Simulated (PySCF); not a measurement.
# Telling isomers of C$_{8}$H$_{11}$FN$_{2}$ apart by NMR

How the numbers were obtained: σ from GIAO-PBE0/pcSseg-1, geometry: GFN2-xTB, in PySCF 2.14 (no relativistic terms, a single conformation, one averaged value for each set of equivalent atoms, in vacuum).

Shifts are taken against calculated references (same method and geometry level): TMS for 1H (σ = 31.72 ppm), 13C (σ = 186.93 ppm). Splittings of carbon signals by F and P are missing where no couplings were computed. Where no couplings were computed, multiplicities follow the n + 1 count of equivalent neighbours, and m marks all less simple cases (inequivalent or close neighbours, rings, F or P nearby). Shifts are as computed. Against solution values, carbons near 30 ppm lie about +3 ppm off and those near 130 ppm about +5 ppm (rms about the fit 2.1 ppm; single classes can miss by 10 ppm). Of 1328 compounds with measured shifts, 309 miss one by over three times the rms of a fit or turn the order of signals round; such compounds aren't used in these exercises. Signals without a measured value on file couldn't be tested in this way; 1H shifts scatter by 0.2 ppm about their fit, and single ones miss by 0.5 ppm.

(1) Tabulate the signals of `CC(C)(C)c1cc(F)cnn1`, `CCn1nc(F)cc1C1CC1` and their relative energies.

(2) What is the quickest way to tell CC(C)(C)c1cc(F)cnn1 from CCn1nc(F)cc1C1CC1?

Results:

(1) 
| SMILES | carbon types | δC | δH | E rel. (kcal/mol) |
| --- | --- | --- | --- | --- |
| CC(C)(C)c1cc(F)cnn1 | 3×C 2×CH 3×CH3 | 175.5, 172.7, 145.1, 114.9, 39.6, 32.3 | 9.51 (m, 1H), 7.35 (m, 1H), 1.51 (s, 9H) | 0.0 |
| CCn1nc(F)cc1C1CC1 | 2×C 2×CH 3×CH2 1×CH3 | 172.2, 150.5, 88.5, 47.3, 18.6, 14.5, 10.0 | 5.16 (m, 1H), 4.21 (q, 2H), 1.59 (m, 1H), 1.36 (t, 3H), 1.12 (m, 2H), 0.70 (m, 2H) | 3.7 |

Energies are electronic energies at PBE0/pcSseg-1 on these geometries, without zero-point or thermal terms, each for the one conformer computed, which needn't be the lowest.

(2) Count the carbon signals: 6 against 7. The first has a quaternary sp3 carbon on an aromatic ring (C) at 39.6 ppm, the second an sp3 CH2 bonded to N at 47.3 ppm. Their most deshielded carbons lie at 175.5 and 172.2 ppm. In the proton spectra the most deshielded non-exchanging signals are 9.51 (m, 1H) and 5.16 (m, 1H).

Cost: of two timed runs behind this (PBE0/pcSseg-1 NMR shielding; inputs of 22 atoms), the shorter needed 66 s of wall time and the longer 2.8 min, on one thread of Intel Xeon Platinum 8488C (where recorded). Some hosts were shared with other jobs.
